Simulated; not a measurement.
Calculated with an electronic-structure code (gas phase, PBE0-D4/def2-TZVP geometries, no zero-point term in ΔE). CCSD(T)/CBS is the MP2 limit (def2-TZVPP, def2-QZVPP) plus CCSD(T) − MP2 in def2-TZVPP, frozen cores. This one scheme is used for every species. Functionals use def2-TZVPP. One conformer a species, not always the lowest.

Consider the ligand exchange at the Si–N bond: `NC[SiH2]N` + H–F → `NC[SiH2]F` + NH₃.

| level | ΔE (kcal/mol) |
| --- | --- |
| ωB97M-V | -20.8 |
| B2PLYP | -21.9 |
| SCS-MP2/def2-TZVPP | -21.0 |
| MP2/def2-QZVPP | -19.9 |

What does CCSD(T)/CBS give? (Best estimate.)

Computed: -20.3 kcal/mol. The listed levels differ from it by -0.5, -1.6, -0.7, 0.4 kcal/mol.

Largest T1 diagnostic among the species: 0.010.

The D4 term adds +1.7 kcal/mol with B3LYP and +0.9 kcal/mol with PBE0; it sums over pairs of atoms, weighted by their polarisabilities, and B3LYP, whose exchange is more repulsive, gets the larger term. In def2-TZVPP, CCSD(T) changes the Hartree–Fock value by +3.8 kcal/mol (the triples alone add +0.5 kcal/mol) and MP2 changes it by +4.3 kcal/mol.

B3LYP here is the variant with VWN-RPA as its local correlation; programs differ in this.

CCSD(T)/CBS has its own doubt, a few kJ/mol and more with outer-core shells, so smaller differences from it don't rank the levels.

Wall times of runs on species here (2 to 12 atoms): PBE0-D4/def2-TZVPP single point (4 runs), 0.15 to 3.6 s each; CCSD(T)/def2-TZVPP single point (4 runs), 0.25 s to 1.9 min each. They ran on 2 to 4 threads of various AMD EPYC and Arm Neoverse processors (where recorded). Some hosts were shared with other jobs. The program was a development build.
